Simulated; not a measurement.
These are the eigenvalues of the occupied orbitals of an atom or ion with whole-number occupations (Ry). All-electron calculation, scalar-relativistic Kohn-Sham, PBEsol, spin-polarised, spherical densities, finite nucleus; Fermi nuclear charge, rms radius of each element as measured or else 0.836 A^(1/3) + 0.57 fm. Program: a radial shooting solver on a logarithmic mesh with Libxc functionals.

1s up: -8057.206
1s down: -8057.200
2s up: -1647.319
2s down: -1647.099
2p up: -1415.798
2p down: -1415.609
3s up: -550.8945
3s down: -550.7662
3p up: -485.5637
3p down: -485.4216
3d up: -427.6534
3d down: -427.4571
4s up: -256.5745
4s down: -255.9937
4p up: -232.5058
4p down: -231.9342
4d up: -209.5288

Which element is it, and in what charge state? The configuration may be excited. Open shells, if any, are filled with parallel spins first.

Answer. Z = 89, actinium, charge +51: Ac51+ in [Kr] 4d2. The list shows which subshells hold electrons but not how many an open one holds; the 1s level, -4028.6 hartree, gives Z - s = 89.8 by -(Z - s)^2/2, which with screening and relativity narrows Z to a few neighbours, and the depths of the outer levels then fix element, charge and occupations together.

The run behind this took 0.25 s of wall time on one thread (processor not recorded).
